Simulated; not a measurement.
Geometry optimisation, RKS PBE/def2-SVP.

input.yaml

```yaml
crystal:
  periodic: [false, false, false]
  atoms:
    - { symbol: Ti, position_ang: [0.0, 0.0, 0.0] }
    - { symbol: O, position_ang: [0.0, 0.0, 2.27] }
    - { symbol: H, position_ang: [-0.9095, -0.2814, 2.6071] }
    - { symbol: O, position_ang: [1.8106, 0.0, -0.6394] }
    - { symbol: H, position_ang: [2.1269, -0.9521, -0.756] }
    - { symbol: O, position_ang: [-0.9043, 1.5667, -0.6394] }
    - { symbol: H, position_ang: [-1.8621, 1.336, -0.8617] }
    - { symbol: O, position_ang: [-0.9043, -1.5667, -0.6394] }
    - { symbol: H, position_ang: [-1.359, -2.0324, 0.133] }
    - { symbol: Br, position_ang: [1.4947, 2.2541, 0.8987] }
    - { symbol: H, position_ang: [0.7203, 1.0863, 2.1119] }
basis:
  gaussian: { orbitals: def2-SVP }
hamiltonian:
  xc: pbe
relax:
  f_tol: 0.15
  max_steps: 25
  restrain:
    - { distance: [0, 9], at: 2.55, k: 30.0 }
    - { distance: [10, 1], at: 1.01, k: 30.0 }
    - { distance: [0, 1], at: 3.12, k: 30.0 }
    - { distance: [10, 9], at: 2.75, k: 30.0 }
output:
  orbitals: {}
```

Launched with:

```bash
$ dft run input.yaml --threads 4 --pin off --max-ram 5120MiB --backend cpu --events-out ev --progress --plain --runs-dir out
```

Question: Where does it end, and by what steps?

Answer: The run ended unconverged. The restraints hold the end off the free minimum; the threshold counts their pulls, which the force column leaves out. Restrained pairs: Ti1–Br10 (2.85 → 2.53 Å), O2–H11 (1.31 → 1.00 Å), Ti1–O2 (2.27 → 3.12 Å), Br10–H11 (1.85 → 2.75 Å). After 24 steps the energy has fallen by 2.831 eV (the restraints' own energy left out); H9 moved furthest, 1.64 Å.

| step | energy less start (eV) | largest force component (eV/Å) | accepted |
| --- | --- | --- | --- |
| 0 | 0.0000 | 2.630 | yes |
| 1 | 0.1008 | 2.319 | yes |
| 2 | 0.0625 | 1.825 | yes |
| 3 | -0.3220 | 2.277 | yes |
| 4 | -1.0955 | 1.184 | yes |
| 5 | -1.6455 | 1.496 | yes |
| 6 | -2.0092 | 1.429 | yes |
| 7 | -2.1813 | 0.965 | yes |
| 8 | -2.2764 | 0.676 | yes |
| 9 | -2.3392 | 0.908 | yes |
| 10 | -2.4035 | 0.926 | yes |
| 11 | -2.4527 | 1.360 | yes |
| 12 | -2.5629 | 0.961 | yes |
| 13 | -2.5964 | 0.855 | yes |
| 14 | -2.6038 | 1.013 | yes |
| 15 | -2.6248 | 0.712 | yes |
| 16 | -2.6375 | 0.731 | yes |
| 17 | -2.6528 | 0.863 | yes |
| 18 | -2.6763 | 0.682 | yes |
| 19 | -2.7226 | 0.543 | yes |
| 20 | -2.7424 | 0.699 | yes |
| 21 | -2.7882 | 0.566 | yes |
| 22 | -2.8144 | 0.552 | yes |
| 23 | -2.8008 | 1.235 | no |
| 24 | -2.8311 | 0.569 | yes |

```xyz
11
Properties=species:S:1:pos:R:3
Ti 0.531 0.268 -0.274
O -1.010 -0.141 2.411
H -1.415 0.635 1.958
O 1.414 0.065 -1.820
H 2.020 -0.683 -1.989
O -1.001 1.179 -0.529
H -1.822 0.917 -0.991
O 0.139 -1.346 0.335
H -0.408 -1.196 1.167
Br 1.926 1.468 1.456
H -0.160 0.245 2.761
```

Run time: 62 s on 4 threads of Arm Neoverse V1 (shared host), peak memory 0.24 GiB.
